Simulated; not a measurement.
Reactions of `C[O][Ga]([SH])[O][SiH3]`.

Program: an electronic-structure code. Geometries: PBE0-D4/def2-TZVP. ΔE: electronic, gas phase. CBS: MP2 limit from def2 TZ/QZ plus the TZ coupled-cluster correction, frozen cores. This one scheme is used for every species. DFT in def2-TZVPP. B3LYP here is the variant with VWN-RPA as its local correlation; programs differ in this. Triplets are unrestricted, without spin–orbit coupling. Elements past krypton have def2 core potentials. For Ga, Te outer-core shells are correlated without core-valence functions, which leaves a few kJ/mol of doubt a bond. Scalar relativity is left out up to krypton. Each species was taken in one conformer, which may not be the lowest.

```csv
reaction,CCSD(T)/CBS(def2) (kJ/mol)
`C[O][Ga]([SH])[O][SiH3]` + `[OH][Al]([OH])[O][SiH3]` → `[OH][Al]([O][SiH3])[O][SiH3]` + `C[O][Ga]([OH])[SH]`,?
`C[O][Ga]([SH])[O][SiH3]` + H₂ → `C[O][GaH][SH]` + `O[SiH3]`,?
`C[O][Ga]([SH])[O][SiH3]` + `OC[TeH]` → `[SiH3]OC[TeH]` + `C[O][Ga]([OH])[SH]`,14
`C[O][Ga]([SH])[O][SiH3]` + `C[SiH](Cl)CF` → `FC[SiH]([SiH3])Cl` + `C[O][Ga]([SH])[O]C`,215
`C[O][Ga]([SH])[O][SiH3]` + `OBOCF` → `OB([SiH3])OCF` + `C[O][Ga]([OH])[SH]`,130
`C[O][Ga]([SH])[O][SiH3]` → `[CH2]` (triplet) + `[OH][Ga]([SH])[O][SiH3]`,374
`C[O][Ga]([SH])[O][SiH3]` + H₂O → `C[O][Ga]([OH])[SH]` + `O[SiH3]`,?
`C[O][Ga]([SH])[O][SiH3]` → `C[O][Ga]([OH])[SH]` + `[SiH2]`,335
`C[O][Ga]([SH])[O][SiH3]` + `O=C[TeH]` → `O=C[Te][SiH3]` + `C[O][Ga]([OH])[SH]`,38
`C[O][Ga]([SH])[O][SiH3]` + `[OH][Al]([SH])[SH]` → `[SiH3][O][Al]([SH])[SH]` + `C[O][Ga]([OH])[SH]`,-11
```

(1) Fill in the missing values. (An estimate is asked.)

Largest T1 diagnostic: 0.016, for `O=C[TeH]`.

Results:

(1) The calculation gave: `C[O][Ga]([SH])[O][SiH3]` + `[OH][Al]([OH])[O][SiH3]` → `[OH][Al]([O][SiH3])[O][SiH3]` + `C[O][Ga]([OH])[SH]`: -8.2 kJ/mol; `C[O][Ga]([SH])[O][SiH3]` + H₂ → `C[O][GaH][SH]` + `O[SiH3]`: +50.4 kJ/mol; `C[O][Ga]([SH])[O][SiH3]` + H₂O → `C[O][Ga]([OH])[SH]` + `O[SiH3]`: +17.6 kJ/mol.

Wall times of runs on species here (2 to 13 atoms): PBE0-D4/def2-TZVPP single point (22 runs), 0.05 to 6 s each on 2 to 8 threads, plus one NVIDIA H100 GPU for 2 of the runs; PBE0-D4/def2-TZVP vibrational analysis (13 runs), 0.15 s to 3 min each on 2 to 8 threads. They ran on various AMD EPYC, Arm Neoverse and Intel Xeon processors (where recorded). Some hosts and some GPUs were shared, and the program was a development build.
